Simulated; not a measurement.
Spin moment (Bohr magnetons)/spin density at the nucleus (e/bohr^3) across the periodic table, neutral atoms in their NIST ground configurations, period by period with the f blocks last; some elements are not shown. Calculated with a radial shooting solver on a logarithmic mesh with Libxc functionals: scalar-relativistic Kohn-Sham, r2SCAN, spin-polarised, spherical densities, finite nucleus; open shells are filled with parallel spins first (spin-orbit coupling, left out, can overturn this in heavy ions); meta-GGA in the generalised Kohn-Sham scheme; Fermi nuclear charge, rms radius of each element as measured or else 0.836 A^(1/3) + 0.57 fm.

Li 1/0.249  B 1/-0.000640  C 2/0.0458  N 3/0.111  O 2/0.114  F 1/0.0554
Al 1/-0.149  Si 2/-0.139  P 3/-0.0304  S 2/0.171  Cl 1/0.136
K 1/1.20  Sc 1/0.159  Ti 2/0.337  V 3/0.517  Cr 6/3.26  Mn 5/0.966  Fe 4/0.770  Co 3/0.587  Ni 2/0.395  Cu 1/6.81  Ga 1/-0.755  Ge 2/-1.07  As 3/-1.09  Se 2/-0.137  Br 1/0.123
Rb 1/3.25  Zr 2/0.702  Nb 5/7.34  Mo 6/7.84  Tc 5/1.56  Ru 4/11.8  Rh 3/13.7  Ag 1/17.3  In 1/-1.89  Sn 2/-2.89  Sb 3/-3.31  Te 2/-1.03  I 1/-0.117
Cs 1/7.51  Lu 1/1.90  Hf 2/4.23  Ta 3/7.35  W 4/10.4  Re 5/13.1  Os 4/10.5  Ir 3/9.11  Pt 2/120  Au 1/137  Tl 1/-14.0  Pb 2/-25.2  Bi 3/-33.4  Po 2/-17.9  At 1/-6.72
Fr 1/53.9  Lr 1/-52.1  Rf 2/26.6  Db 3/51.8  Sg 4/76.4  Bh 5/98.3  Hs 4/83.6
La 1/0.961  Ce 2/2.15  Pr 3/3.55  Pm 5/6.92  Sm 6/8.82  Eu 7/11.0  Gd 8/13.4  Dy 4/8.07  Ho 3/6.47  Er 2/4.58  Tm 1/2.44
Ac 1/5.66  Th 2/13.3  Pa 3/15.0  U 4/18.5  Np 5/21.7  Pu 6/19.8  Am 7/21.8  Cm 8/29.5  Bk 5/11.4  Cf 4/7.14  Es 3/4.38  Fm 2/2.66  Md 1/1.38

Cost: 85 timed runs behind this needed 0.09 to 1.7 s of wall time each (median 0.22 s), on one thread (processor not recorded).
